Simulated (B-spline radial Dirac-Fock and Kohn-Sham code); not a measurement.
Th⁶⁺: L2-M45M45 lines in intermediate coupling

System: thorium as Th⁶⁺, [Xe] 4f14 5d10 6s2 6p4.

Method: ΔSCF Dirac-Fock with Breit, self-energy and vacuum polarisation, finite nucleus, configuration average. Computed with a radial finite-basis atomic code. The two-hole levels come from diagonalising the Coulomb interaction among the jj configurations; intensities are independent-particle Coulomb rates. Kinetic energies are from the vacuum level. No correlation. Open outer shells are spectators and are not coupled to the holes.

```tsv
kinetic energy (eV)	J	leading jj holes (weight)	leading LS term (weight)
12501.5	0	M4M4 (1.00)	³P0 (0.54)
12531.1	2	M4M4 (1.00)	³F2 (0.63)
12678.7	4	M4M5 (1.00)	¹G4 (0.84)
12679.9	1	M4M5 (1.00)	³P1 (1.00)
12685.5	2	M4M5 (1.00)	³P2 (0.51)
12697.6	3	M4M5 (1.00)	³F3 (1.00)
12818.1	0	M5M5 (1.00)	¹S0 (0.54)
12843.2	2	M5M5 (1.00)	¹D2 (0.49)
12853.8	4	M5M5 (1.00)	³F4 (0.84)
```

The intensity is shared as follows: 12678.7 eV 67.6 %, 12531.1 eV 17.4 %, 12697.6 eV 8.4 %, 12501.5 eV 1.9 %, 12843.2 eV 1.6 %, 12685.5 eV 1.3 %, 12679.9 eV 1.0 %, 12853.8 eV 0.6 %, 12818.1 eV 0.2 %.

The strongest line, by its leading LS label ¹G4, lies at 12678.7 eV. The mean weight of the leading component is 1.00 in jj and 0.71 in LS coupling, so jj labels describe these levels better.

Run: 81 s of CPU time on 1 thread of Intel(R) Xeon(R) Platinum 8375C CPU @ 2.90GHz (shared host), peak memory 0.62 GiB.
